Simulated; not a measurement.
Reactions of FH6NSi2, SMILES `F[SiH2]N[SiH3]`.

Isolated molecules relaxed with PBE0-D4/def2-TZVP; ΔE leaves out vibrations. CCSD(T)/CBS adds triple-zeta CCSD(T) − MP2 to the extrapolated MP2 energy (def2 sets, frozen cores). Small cases extrapolate CCSD(T) itself. Functionals use def2-TZVPP. Open shells (•) are unrestricted, without spin–orbit coupling. For Br outer-core shells are correlated without core-valence functions, which leaves a few kJ/mol of doubt a bond. Scalar relativity is left out up to krypton. Each species was taken in one conformer, which may not be the lowest.

```tsv
reaction	CCSD(T)/CBS(def2) (kJ/mol)
`F[SiH2]N[SiH3]` → `N[SiH2][SiH2]F`	?
`F[SiH2]N[SiH3]` + `OCF` → `FCO[SiH2]F` + `N[SiH3]`	-21
`F[SiH2]N[SiH3]` + `[CH3]`• → `F[SiH2]N[SiH2]`• + CH₄	-65
`F[SiH2]N[SiH3]` + `[OH]`• → `F[SiH2]N[SiH2]`• + H₂O	?
`F[SiH2]N[SiH3]` + `BC[SiH3]` → `BC([SiH3])[SiH2]F` + `N[SiH3]`	?
`F[SiH2]N[SiH3]` + HCl → `[SiH3]N[SiH2]Cl` + H–F	42
`F[SiH2]N[SiH3]` + HBr → `[SiH3]N[SiH2]Br` + H–F	44
`F[SiH2]N[SiH3]` + `C=CCC(F)S` → `F[SiH2]C(F)S` + `C=CCN[SiH3]`	144
`F[SiH2]N[SiH3]` + H₂ → `[SiH3]N[SiH3]` + H–F	137
`F[SiH2]N[SiH3]` + `C[SiH2]N` → `C[SiH2]N[SiH2]F` + `N[SiH3]`	-3
```

Problem. Fill in the missing values. (An estimate is asked.)

Solution. The program gave: `F[SiH2]N[SiH3]` → `N[SiH2][SiH2]F`: +96.3 kJ/mol; `F[SiH2]N[SiH3]` + `[OH]`• → `F[SiH2]N[SiH2]`• + H₂O: -122.2 kJ/mol; `F[SiH2]N[SiH3]` + `BC[SiH3]` → `BC([SiH3])[SiH2]F` + `N[SiH3]`: +58.7 kJ/mol.

Largest T1 diagnostic: 0.014, for `F[SiH2]N[SiH2]`•.

Extrapolated directly: `F[SiH2]N[SiH3]` + H₂ → `[SiH3]N[SiH3]` + H–F.

Wall times of runs on species here (2 to 14 atoms): PBE0-D4/def2-TZVPP single point (24 runs), 0.05 to 4.5 s each on 2 to 4 threads, plus one NVIDIA H100 GPU for one of the runs; PBE0-D4/def2-TZVP vibrational analysis (21 runs), 0.15 s to 4.2 min each on 2 to 4 threads, plus one NVIDIA H100 GPU for one of the runs. They ran on various AMD EPYC, Arm Neoverse and Intel Xeon processors (where recorded). Some hosts and some GPUs were shared, so the times are rough. The program was a development build.
